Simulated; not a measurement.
# Molecular dynamics of C$_{4}$H$_{12}$FGa

Input:

```yaml
crystal:
  periodic: [false, false, false]
  atoms:
    - { symbol: Ga, position_ang: [-0.039284, -0.189446, -0.123409] }
    - { symbol: C, position_ang: [-0.174241, 0.386254, 1.960931] }
    - { symbol: H, position_ang: [-1.244381, 0.56521, 2.181847] }
    - { symbol: H, position_ang: [0.293149, -0.000585, 2.896123] }
    - { symbol: H, position_ang: [0.333021, 1.364446, 1.812549] }
    - { symbol: C, position_ang: [1.71961, 0.245209, -0.935103] }
    - { symbol: H, position_ang: [1.879184, -0.49491, -1.750166] }
    - { symbol: H, position_ang: [1.62324, 1.228752, -1.446337] }
    - { symbol: C, position_ang: [2.901767, 0.244075, 0.040858] }
    - { symbol: H, position_ang: [3.865213, 0.465553, -0.466807] }
    - { symbol: H, position_ang: [2.778725, 1.003324, 0.841772] }
    - { symbol: H, position_ang: [3.015647, -0.738013, 0.544446] }
    - { symbol: C, position_ang: [-1.850186, -0.315177, -0.901966] }
    - { symbol: H, position_ang: [-2.488164, -0.974652, -0.281147] }
    - { symbol: H, position_ang: [-2.320725, 0.689411, -0.931853] }
    - { symbol: H, position_ang: [-1.827549, -0.711795, -1.936278] }
    - { symbol: F, position_ang: [0.316495, -1.958962, 0.979239] }
    - { symbol: H, position_ang: [0.14668, -1.034591, 1.580999] }
basis:
  gaussian: { orbitals: def2-SVP }
hamiltonian:
  xc: pbe
md:
  timestep: 0.5
  n_steps: 200
  ensemble: nve
  temperature: 100.0
  initial_velocities: maxwell_boltzmann
  seed: 5554
```

Launched with:

```bash
$ dft run input.yaml --threads 4 --pin off --max-ram 5120MiB --backend cpu --events-out ev --progress --plain --runs-dir out
```

It starts at the highest image of a converged band. Of that band: A structure lower than the last end lies on the path between it and the top, so the climb from that side starts below the end, which may itself be a saddle point or a shallow side well. Neighbouring images differ by up to 1.3 eV, so the band resolves the path poorly. A vibrational analysis at the climbing image gives one clearly imaginary mode, 574i cm⁻¹: a first-order saddle point.

Output, in part (one step line in 4, the closing report, with atoms numbered from 0):

```
md step     0: t =     0.00 fs  T =   100.0 K  F+E_penalty+E_count = -59410.00941427 eV  E_kin = 0.206816 eV  conserved = -59409.80259827 eV  (31 SCF iters)
md step     4: t =     2.00 fs  T =    75.5 K  F+E_penalty+E_count = -59409.95790759 eV  E_kin = 0.156076 eV  conserved = -59409.80183115 eV  (32 SCF iters)
md step     8: t =     4.00 fs  T =    62.2 K  F+E_penalty+E_count = -59409.93056210 eV  E_kin = 0.128729 eV  conserved = -59409.80183323 eV  (32 SCF iters)
md step    12: t =     6.00 fs  T =    63.8 K  F+E_penalty+E_count = -59409.93435675 eV  E_kin = 0.132014 eV  conserved = -59409.80234257 eV  (32 SCF iters)
md step    16: t =     8.00 fs  T =    44.2 K  F+E_penalty+E_count = -59409.89295442 eV  E_kin = 0.091407 eV  conserved = -59409.80154750 eV  (32 SCF iters)
md step    20: t =    10.00 fs  T =    63.8 K  F+E_penalty+E_count = -59409.93406879 eV  E_kin = 0.131896 eV  conserved = -59409.80217308 eV  (32 SCF iters)
md step    24: t =    12.00 fs  T =    73.4 K  F+E_penalty+E_count = -59409.95420911 eV  E_kin = 0.151902 eV  conserved = -59409.80230703 eV  (32 SCF iters)
md step    28: t =    14.00 fs  T =    56.6 K  F+E_penalty+E_count = -59409.91867041 eV  E_kin = 0.117015 eV  conserved = -59409.80165511 eV  (31 SCF iters)
md step    32: t =    16.00 fs  T =    67.8 K  F+E_penalty+E_count = -59409.94234080 eV  E_kin = 0.140133 eV  conserved = -59409.80220790 eV  (31 SCF iters)
md step    36: t =    18.00 fs  T =    63.2 K  F+E_penalty+E_count = -59409.93287815 eV  E_kin = 0.130789 eV  conserved = -59409.80208894 eV  (31 SCF iters)
md step    40: t =    20.00 fs  T =    57.6 K  F+E_penalty+E_count = -59409.92075565 eV  E_kin = 0.119168 eV  conserved = -59409.80158805 eV  (31 SCF iters)
md step    44: t =    22.00 fs  T =    86.4 K  F+E_penalty+E_count = -59409.98116903 eV  E_kin = 0.178723 eV  conserved = -59409.80244613 eV  (32 SCF iters)
md step    48: t =    24.00 fs  T =    82.6 K  F+E_penalty+E_count = -59409.97274036 eV  E_kin = 0.170817 eV  conserved = -59409.80192350 eV  (32 SCF iters)
md step    52: t =    26.00 fs  T =    82.8 K  F+E_penalty+E_count = -59409.97303771 eV  E_kin = 0.171211 eV  conserved = -59409.80182685 eV  (32 SCF iters)
md step    56: t =    28.00 fs  T =    97.4 K  F+E_penalty+E_count = -59410.00372468 eV  E_kin = 0.201368 eV  conserved = -59409.80235669 eV  (32 SCF iters)
md step    60: t =    30.00 fs  T =    85.4 K  F+E_penalty+E_count = -59409.97833935 eV  E_kin = 0.176598 eV  conserved = -59409.80174108 eV  (31 SCF iters)
md step    64: t =    32.00 fs  T =    97.7 K  F+E_penalty+E_count = -59410.00401832 eV  E_kin = 0.202047 eV  conserved = -59409.80197168 eV  (32 SCF iters)
md step    68: t =    34.00 fs  T =   115.6 K  F+E_penalty+E_count = -59410.04138611 eV  E_kin = 0.239026 eV  conserved = -59409.80236024 eV  (32 SCF iters)
md step    72: t =    36.00 fs  T =   103.5 K  F+E_penalty+E_count = -59410.01589237 eV  E_kin = 0.214103 eV  conserved = -59409.80178955 eV  (32 SCF iters)
md step    76: t =    38.00 fs  T =   107.0 K  F+E_penalty+E_count = -59410.02340691 eV  E_kin = 0.221307 eV  conserved = -59409.80210011 eV  (32 SCF iters)
md step    80: t =    40.00 fs  T =   101.4 K  F+E_penalty+E_count = -59410.01190254 eV  E_kin = 0.209661 eV  conserved = -59409.80224180 eV  (31 SCF iters)
md step    84: t =    42.00 fs  T =    80.4 K  F+E_penalty+E_count = -59409.96789951 eV  E_kin = 0.166290 eV  conserved = -59409.80160974 eV  (32 SCF iters)
md step    88: t =    44.00 fs  T =    93.4 K  F+E_penalty+E_count = -59409.99537772 eV  E_kin = 0.193177 eV  conserved = -59409.80220037 eV  (31 SCF iters)
md step    92: t =    46.00 fs  T =    96.3 K  F+E_penalty+E_count = -59410.00116893 eV  E_kin = 0.199107 eV  conserved = -59409.80206145 eV  (31 SCF iters)
md step    96: t =    48.00 fs  T =    93.4 K  F+E_penalty+E_count = -59409.99504958 eV  E_kin = 0.193248 eV  conserved = -59409.80180163 eV  (31 SCF iters)
md step   100: t =    50.00 fs  T =   107.3 K  F+E_penalty+E_count = -59410.02425621 eV  E_kin = 0.222013 eV  conserved = -59409.80224273 eV  (31 SCF iters)
md step   104: t =    52.00 fs  T =   101.0 K  F+E_penalty+E_count = -59410.01097035 eV  E_kin = 0.208951 eV  conserved = -59409.80201981 eV  (31 SCF iters)
md step   108: t =    54.00 fs  T =    97.0 K  F+E_penalty+E_count = -59410.00233389 eV  E_kin = 0.200566 eV  conserved = -59409.80176811 eV  (31 SCF iters)
md step   112: t =    56.00 fs  T =   113.5 K  F+E_penalty+E_count = -59410.03704861 eV  E_kin = 0.234748 eV  conserved = -59409.80230079 eV  (31 SCF iters)
md step   116: t =    58.00 fs  T =   108.3 K  F+E_penalty+E_count = -59410.02590712 eV  E_kin = 0.224004 eV  conserved = -59409.80190339 eV  (31 SCF iters)
md step   120: t =    60.00 fs  T =   109.3 K  F+E_penalty+E_count = -59410.02812866 eV  E_kin = 0.226148 eV  conserved = -59409.80198087 eV  (31 SCF iters)
md step   124: t =    62.00 fs  T =   110.5 K  F+E_penalty+E_count = -59410.03082761 eV  E_kin = 0.228522 eV  conserved = -59409.80230563 eV  (31 SCF iters)
md step   128: t =    64.00 fs  T =    87.1 K  F+E_penalty+E_count = -59409.98192049 eV  E_kin = 0.180114 eV  conserved = -59409.80180623 eV  (31 SCF iters)
md step   132: t =    66.00 fs  T =    81.3 K  F+E_penalty+E_count = -59409.97002145 eV  E_kin = 0.168057 eV  conserved = -59409.80196438 eV  (31 SCF iters)
md step   136: t =    68.00 fs  T =    83.9 K  F+E_penalty+E_count = -59409.97564726 eV  E_kin = 0.173514 eV  conserved = -59409.80213333 eV  (31 SCF iters)
md step   140: t =    70.00 fs  T =    77.0 K  F+E_penalty+E_count = -59409.96104051 eV  E_kin = 0.159199 eV  conserved = -59409.80184199 eV  (31 SCF iters)
md step   144: t =    72.00 fs  T =    84.3 K  F+E_penalty+E_count = -59409.97646612 eV  E_kin = 0.174399 eV  conserved = -59409.80206747 eV  (31 SCF iters)
md step   148: t =    74.00 fs  T =    83.8 K  F+E_penalty+E_count = -59409.97566303 eV  E_kin = 0.173392 eV  conserved = -59409.80227071 eV  (31 SCF iters)
md step   152: t =    76.00 fs  T =    64.0 K  F+E_penalty+E_count = -59409.93418238 eV  E_kin = 0.132459 eV  conserved = -59409.80172308 eV  (31 SCF iters)
md step   156: t =    78.00 fs  T =    67.1 K  F+E_penalty+E_count = -59409.94091170 eV  E_kin = 0.138783 eV  conserved = -59409.80212868 eV  (30 SCF iters)
md step   160: t =    80.00 fs  T =    65.1 K  F+E_penalty+E_count = -59409.93663037 eV  E_kin = 0.134644 eV  conserved = -59409.80198633 eV  (30 SCF iters)
md step   164: t =    82.00 fs  T =    65.8 K  F+E_penalty+E_count = -59409.93782240 eV  E_kin = 0.136022 eV  conserved = -59409.80180032 eV  (30 SCF iters)
md step   168: t =    84.00 fs  T =    83.2 K  F+E_penalty+E_count = -59409.97443064 eV  E_kin = 0.172168 eV  conserved = -59409.80226288 eV  (31 SCF iters)
md step   172: t =    86.00 fs  T =    78.3 K  F+E_penalty+E_count = -59409.96401509 eV  E_kin = 0.161959 eV  conserved = -59409.80205568 eV  (31 SCF iters)
md step   176: t =    88.00 fs  T =    68.9 K  F+E_penalty+E_count = -59409.94435350 eV  E_kin = 0.142495 eV  conserved = -59409.80185869 eV  (31 SCF iters)
md step   180: t =    90.00 fs  T =    73.0 K  F+E_penalty+E_count = -59409.95315191 eV  E_kin = 0.150979 eV  conserved = -59409.80217249 eV  (31 SCF iters)
md step   184: t =    92.00 fs  T =    65.3 K  F+E_penalty+E_count = -59409.93695378 eV  E_kin = 0.135075 eV  conserved = -59409.80187833 eV  (31 SCF iters)
md step   188: t =    94.00 fs  T =    70.3 K  F+E_penalty+E_count = -59409.94728796 eV  E_kin = 0.145415 eV  conserved = -59409.80187323 eV  (31 SCF iters)
md step   192: t =    96.00 fs  T =    84.2 K  F+E_penalty+E_count = -59409.97648090 eV  E_kin = 0.174108 eV  conserved = -59409.80237277 eV  (32 SCF iters)
md step   196: t =    98.00 fs  T =    68.6 K  F+E_penalty+E_count = -59409.94382408 eV  E_kin = 0.141973 eV  conserved = -59409.80185153 eV  (31 SCF iters)
md step   200: t =   100.00 fs  T =    63.2 K  F+E_penalty+E_count = -59409.93273812 eV  E_kin = 0.130693 eV  conserved = -59409.80204466 eV  (31 SCF iters)
Total energy: -59409.93277958 eV, -2183.2747601508 hartree
Atom 0 at    -0.097730     0.021841    -0.058307 Å, force     0.730061    -0.091347     0.247004 eV/Å
Atom 1 at    -0.302572     0.474720     1.902115 Å, force    -0.182311    -0.251011    -0.093626 eV/Å
Atom 2 at    -1.278166     0.069496     2.265946 Å, force     0.274276     0.075796     0.083102 eV/Å
Atom 3 at     0.532086     0.140538     2.555475 Å, force    -0.023862    -0.159284     0.043163 eV/Å
Atom 4 at    -0.333795     1.569913     2.070455 Å, force    -0.055072     0.122404    -0.159855 eV/Å
Atom 5 at     1.677683     0.028596    -0.991746 Å, force    -0.152995    -0.156631     0.687372 eV/Å
Atom 6 at     1.677275    -0.905118    -1.571333 Å, force     0.101804    -0.523088    -0.096466 eV/Å
Atom 7 at     1.672325     0.788491    -1.778339 Å, force    -0.020915     0.623145    -0.309974 eV/Å
Atom 8 at     2.901814     0.165896    -0.080677 Å, force    -0.308600     0.268555     0.044327 eV/Å
Atom 9 at     3.851919     0.189500    -0.631229 Å, force     0.364248     0.022641    -0.249561 eV/Å
Atom 10 at     2.837854     1.107789     0.500573 Å, force     0.105150     0.076652     0.044572 eV/Å
Atom 11 at     2.995366    -0.643431     0.664055 Å, force    -0.150627    -0.247883     0.067310 eV/Å
Atom 12 at    -1.701153    -0.386290    -1.078000 Å, force    -0.136473     0.101363    -1.093078 eV/Å
Atom 13 at    -2.293908    -1.201378    -0.637414 Å, force    -0.244308    -0.104844     0.155262 eV/Å
Atom 14 at    -2.324995     0.529361    -1.158268 Å, force    -0.176011    -0.073233     0.142089 eV/Å
Atom 15 at    -1.454380    -0.669062    -2.138832 Å, force    -0.054518     0.030510     0.491696 eV/Å
Atom 16 at     0.533229    -2.441704     1.062058 Å, force    -0.118029     0.380582     0.114110 eV/Å
Atom 17 at     0.382611    -1.824177     1.761572 Å, force     0.048183    -0.094328    -0.117446 eV/Å
Dipole moment:    -0.079916     0.168035     0.219910 e Å
```

The run went to its last step. The conserved energy stayed within 0.062 meV per atom of its start (net change 0.031 meV per atom), so the integration is sound. A run of 0.1 ps of so small a system gives no equilibrium averages. The orbitals stay closed-shell, which can raise the energy where a bond breaks towards radicals; this wasn't checked here.

Between its relaxed ends the band would form Ga1–F17, C2–H18 and break Ga1–C2, F17–H18. These pairs go: Ga1–F17 2.12 → 2.78 Å, C2–H18 1.51 → 2.40 Å, Ga1–C2 2.17 → 2.02 Å, F17–H18 1.12 → 0.95 Å. In the last frame they stand as before the step (other bonds may differ from the relaxed reactants and products). Also parted: Ga1–H18 1.91 → 2.64 Å. It ends as C4H11Ga + FH. Pairs count as bonded within 1.25 times the sum of covalent radii (0.12 Å more for H–H).

Last frame:

```xyz
18
Properties=species:S:1:pos:R:3
Ga -0.098 0.022 -0.058
C -0.303 0.475 1.902
H -1.278 0.070 2.266
H 0.532 0.141 2.555
H -0.334 1.570 2.071
C 1.678 0.029 -0.992
H 1.677 -0.905 -1.571
H 1.672 0.788 -1.778
C 2.902 0.166 -0.081
H 3.852 0.190 -0.631
H 2.838 1.108 0.501
H 2.995 -0.643 0.664
C -1.701 -0.386 -1.078
H -2.294 -1.201 -0.637
H -2.325 0.529 -1.158
H -1.454 -0.669 -2.139
F 0.533 -2.442 1.062
H 0.383 -1.824 1.762
```

Time of the run: 7.8 min on 4 threads of Arm Neoverse V2 (shared host), peak memory 0.25 GiB.
